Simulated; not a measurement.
```yaml
crystal:
  periodic: [false, false, false]
  atoms:
    - {symbol: Si, position_ang: [-0.673311, -0.174237, 0.697499]}
    - {symbol: C, position_ang: [0.646862, -0.702983, -0.591290]}
    - {symbol: Cl, position_ang: [2.321774, -0.526779, 0.098733]}
    - {symbol: O, position_ang: [0.492658, -1.139182, -1.674007]}
    - {symbol: Zn, position_ang: [0.227169, 2.714738, -1.594880]}
    - {symbol: H, position_ang: [-0.216025, 1.060217, 1.369511]}
    - {symbol: H, position_ang: [-1.956143, 0.014979, -0.016846]}
    - {symbol: H, position_ang: [-0.750784, -1.304151, 1.655580]}
basis:
  gaussian: {orbitals: x2c-TZVPPall, fitting: {mean_field: cc-pVTZ-jkfit}}
hamiltonian: {xc: {name: r2SCAN}}
correlation: {method: rpa}
```

```sh
$ dft run in.yaml --threads 4 --pin off --events-out ev --progress --plain --max-ram 10444MiB
```

Question: How does the program answer? (Best estimate.)

Answer: The calculation gave: The input was rejected before any iteration.
```
Functional definition: r2SCAN
Error: <dir> the basis set cc-pVTZ-JKFIT has no functions for Zn
```
